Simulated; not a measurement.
Input (PBE0/def2-TZVP):

Input:
```yaml
crystal:
  periodic: [false, false, false]
  atoms:
    - {symbol: S, position_ang: [-1.27126078, -0.27002223, -0.00852405]}
    - {symbol: S, position_ang: [0.62485943, -0.25329308, 0.00830410]}
    - {symbol: O, position_ang: [1.29280268, 1.04663060, 0.00043989]}
basis:
  gaussian:
    orbitals: def2-TZVP
hamiltonian:
  xc: {name: PBE0}
relax: {f_tol: 0.003, max_steps: 100}
```

Output:

```
Functional definition: PBE0
integrals: 0.03 GiB planned
693 factors; their error is unknown
mean field: 0.30 GiB planned
mean field evaluation 1: about -23704.3428 eV, gradient 5.2e1 eV
mean field evaluation 2: about -23666.0146 eV, gradient 1.4e2 eV
mean field evaluation 4: about -23708.2064 eV, gradient 1.6e1 eV
mean field evaluation 8: about -23708.9343 eV, gradient 4.0e-2 eV
mean field evaluation 16: about -23708.9892 eV, gradient 6.4e-5 eV
mean field -23708.98923848 eV, -871.2892839842 hartree, gradient 6.4e-5 eV, S^2 0.000000; 0 other end points of the search recorded, 0 dependent functions left out
the calculation of the forces begins
reference -23708.98925729 eV, -871.2892846753 hartree; 20, 20 occupied and 85, 85 virtual orbitals, 693 factors
relax step   1: F+E_penalty+E_count = -23708.98923848 eV  Δ(F+E_penalty+E_count) = +0.000e0 eV  max|allowed force component| = 5.003e-1 eV/Å  Δτ_max = 0.0000 Å  (29 SCF iters, accepted)
these checks for a lower state are left out or cut short: starts, cluster_reference, orbital_swaps, neighbouring_geometries, increment
integrals: 0.03 GiB planned
693 factors; their error is unknown
mean field: 0.30 GiB planned
mean field -23708.99494936 eV, -871.2894938551 hartree, gradient 1.6e-5 eV, S^2 0.000000; 0 other end points of the search recorded, 0 dependent functions left out
the calculation of the forces begins
reference -23708.99496817 eV, -871.2894945462 hartree; 20, 20 occupied and 85, 85 virtual orbitals, 693 factors
relax step   2: F+E_penalty+E_count = -23708.99494936 eV  Δ(F+E_penalty+E_count) = -5.711e-3 eV  max|allowed force component| = 2.456e-1 eV/Å  Δτ_max = 0.0114 Å  (33 SCF iters, accepted)
these checks for a lower state are left out or cut short: starts, cluster_reference, orbital_swaps, neighbouring_geometries, increment
integrals: 0.03 GiB planned
693 factors; their error is unknown
mean field: 0.30 GiB planned
mean field evaluation 32: about -23708.9955 eV, gradient 1.7e-5 eV
mean field -23708.99552677 eV, -871.2895150743 hartree, gradient 1.7e-5 eV, S^2 0.000000; 0 other end points of the search recorded, 0 dependent functions left out
the calculation of the forces begins
reference -23708.99554556 eV, -871.2895157651 hartree; 20, 20 occupied and 85, 85 virtual orbitals, 693 factors
relax step   3: F+E_penalty+E_count = -23708.99552677 eV  Δ(F+E_penalty+E_count) = -5.774e-4 eV  max|allowed force component| = 5.374e-2 eV/Å  Δτ_max = 0.0019 Å  (33 SCF iters, accepted)
these checks for a lower state are left out or cut short: starts, cluster_reference, orbital_swaps, neighbouring_geometries, increment
integrals: 0.03 GiB planned
693 factors; their error is unknown
mean field: 0.30 GiB planned
mean field -23708.99555879 eV, -871.2895162512 hartree, gradient 1.4e-5 eV, S^2 0.000000; 0 other end points of the search recorded, 0 dependent functions left out
the calculation of the forces begins
reference -23708.99557759 eV, -871.2895169419 hartree; 20, 20 occupied and 85, 85 virtual orbitals, 693 factors
relax step   4: F+E_penalty+E_count = -23708.99555879 eV  Δ(F+E_penalty+E_count) = -3.203e-5 eV  max|allowed force component| = 4.620e-4 eV/Å  Δτ_max = 0.0006 Å  (27 SCF iters, accepted)
integrals: 0.03 GiB planned
693 factors; their error is unknown
mean field: 0.30 GiB planned
mean field -23708.99555879 eV, -871.2895162512 hartree, gradient 1.4e-5 eV, S^2 0.000000; 1 other end points of the search recorded, 0 dependent functions left out
the calculation of the forces begins
reference -23708.99557759 eV, -871.2895169419 hartree; 20, 20 occupied and 85, 85 virtual orbitals, 693 factors
Total energy: -23708.99557759 eV, -871.2895169419 hartree
Atom 0 at    -1.259836    -0.267330    -0.008450 Å, force    -0.000069    -0.000128     0.000001 eV/Å
Atom 1 at     0.620098    -0.250380     0.008230 Å, force    -0.000355    -0.000334     0.000000 eV/Å
Atom 2 at     1.286139     1.041025     0.000440 Å, force     0.000424     0.000462    -0.000001 eV/Å
Dipole moment:    -0.072854    -0.300691     0.002551 e Å
```
